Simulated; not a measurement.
Values are calculated unless marked as measured or tabulated.
Species: Rn3+. Configuration: [Hg] 6p3 (the NIST ground configuration). Level of theory: scalar-relativistic Kohn-Sham, BLYP, spin-unpolarised, spherical densities, point nucleus (a radial shooting solver on a logarithmic mesh with Libxc functionals).

Radial electron density D(r) = 4 pi r^2 rho(r):

r (bohr)  D(r) (e/bohr)
0.002831          57.69
0.003867          78.18
0.005283          99.31
0.007276          116.2
0.00994           121.8
0.01358           115.5
0.0187            107.6
0.02555           117.8
0.0349            148.5
0.04806           165.3
0.06566           142.9
0.08971           132.1
0.1235            156.1
0.1688            129.3
0.2306            91.44
0.3175            108.3
0.4338            79.10
0.5926            38.42
0.8161            29.19
1.115             17.33
1.523             7.740
2.098             3.554
2.866             1.090
3.915            0.1398
5.391          0.004582

D(r) has 4 maxima, at r = 0.00970, 0.0466, 0.130, 0.325 bohr, and minima at 0.0192, 0.0828, 0.232 bohr, inside which lie 1.86, 10.97, 30.10 electrons.

Run time: the calculation behind this needed 0.18 s of wall time on one thread of Arm Neoverse V2. The host was shared, so the time is rough.
